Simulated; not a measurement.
The numbers below are computed, except where a source is named.
The oxygen ion O4+, configuration [He] 2s2.

Level of theory: Dirac Kohn-Sham, LDA (Slater exchange, Perdew-Wang correlation), spin-unpolarised, spherical densities, finite nucleus; Fermi nuclear charge, rms radius 2.6991 fm (a radial shooting solver on a logarithmic mesh with Libxc functionals).

Energy parts (eV):
part                     energy
total                 -1846.732
kinetic                1844.140
electron-nucleus      -3998.833
Hartree                 457.154
exchange-correlation   -149.193

Orbitals (lengths in bohr, moments of r in powers of bohr; r(90%) holds 90 % of the orbital's charge):
[
 {"orbital": "1s1/2", "occ.": "2", "eigenvalue (eV)": "-616.4514", "r(90%)": "0.357", "small-component weight": "7.71e-04"},
 {"orbital": "2s1/2", "occ.": "2", "eigenvalue (eV)": "-102.2604", "r(90%)": "1.44", "small-component weight": "1.30e-04"}
]

The highest occupied level is 2s1/2 at -102.26 eV. Summed over all electrons, <r^2> = 2.153 bohr^2, which gives a Langevin (diamagnetic) susceptibility term of -1.7 x 10^-6 cm^3/mol. The electron density at the nucleus is 327.1 e/bohr^3.

Cost: the run behind this took 0.02 s of wall time on one thread (processor not recorded).
